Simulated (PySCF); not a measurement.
Compound: C7H13 (doublet state).
Z-matrix (Å and degrees, GFN2-xTB geometry), rows numbered from 1:
```
C 
C   1  1.5391
C   2  1.4909  1  112.18
C   3  1.4873  2  118.09  1   -90.85
C   3  1.4486  2  118.92  1    83.05
C   5  1.5231  3  122.79  2  -138.24
C   6  1.4907  5   60.56  3  -111.19
H   1  1.0874  2  110.23  3   -58.40
H   1  1.0871  2  110.34  3    61.36
H   1  1.0877  2  110.38  3  -178.53
H   2  1.0929  1  108.39  3  -121.50
H   2  1.0939  1  108.05  3   121.55
H   4  1.0942  3  110.69  2   -61.09
H   4  1.0861  3  112.06  2   178.03
H   4  1.0948  3  111.02  2    57.04
H   5  1.0845  3  113.09  2     6.14
H   6  1.0795  5  117.56  7  -109.03
H   6  1.0788  5  117.75  7   108.75
H   7  1.0788  5  117.88  6  -108.78
H   7  1.0795  5  117.60  6   109.04
```

The hyperfine couplings belong to this conformer and change with its torsions.

As a line formula: `CC[C](C)C1CC1` [radical].

Method: UKS B3LYP, pcH-1 on C H, non-relativistic, mean-field spin-orbit, GIAO (PySCF 2.14.0). Geometry: GFN2-xTB, one conformer, isolated molecule. The geometry wasn't refined by DFT: couplings that depend on bond lengths, twists or pyramidal angles can differ widely from those at the functional's own minimum. Stability of the SCF solution: not tested.

(1) Break the g tensor into its mass correction, gauge correction and orbital-Zeeman/spin–orbit terms.

(2) What effective moment and Curie constant follow for a powder?

(3) What are the electron Larmor frequencies g μB B/h along the three axes at 3350 mT?

(4) At 9.39 GHz, how far is the centre of the isotropic spectrum from where a free electron (g = 2.002319) resonates?

(5) In a frozen sample, at which fields do the three g values resonate at 9.5, 34, 94 and 263 GHz (hyperfine left aside), and which band first spreads them over more than twice a line width of 0.3 mT?

Results:

(1) 
```
                    Δg (ppm)     1     2     3
relativistic mass correction  -156  -156  -156
            gauge correction     9    31    53
   orbital Zeeman/spin–orbit    20   636   683
                       total  -127   511   580
```

So g = 2.00219, 2.00283, 2.00290 and g_iso = 2.00264; the tensor is close to axial: the two nearest values differ by 10 % of g3 − g1. Axes: g3 points within 5° of the C5–H16 bond.

(2) With the mean of g² = 4.0106 and S(S+1) = 0.75: μ_eff = √(⟨g²⟩S(S+1)) = 1.734 μB and χT = 0.12505·⟨g²⟩·S(S+1) = 0.376 cm³ K/mol (cgs; spin-Hamiltonian part alone).

(3) 93.8776, 93.9075, 93.9108 GHz for g1, g2 and g3, a range of 33.1 MHz.

(4) B = hν/(g μB) with μB/h = 13.99624 MHz/mT gives 335.06 mT for the free electron and 335.00 mT at g_iso, 0.05 mT lower.

(5) 
```csv
band,GHz,B(g3) mT,B(g2) mT,B(g1) mT,spread mT
X,9.5,338.89,338.90,339.01,0.12
Q,34.0,1212.85,1212.90,1213.28,0.43
W,94.0,3353.18,3353.30,3354.37,1.18
J,263.0,9381.78,9382.10,9385.09,3.31
```

The spread grows in proportion to the frequency. W band is the first where it exceeds 0.6 mT.

Largest spin populations (Mulliken): C3 (+0.93), C5 (-0.10), C6 (+0.08) and C4 (-0.08). C3 is the only atom above +0.15. The angles at C3 add up to 359.7°, so it is planar.

The HOMO–LUMO gaps are 5.37 eV among the α and 7.15 eV among the β orbitals.

Time: 71 s (grids of density and orbitals included); peak memory 1.0 GiB. Hardware: one thread, Arm Neoverse V2 (aarch64), shared host with 32 logical CPUs at a one-minute load of 23.
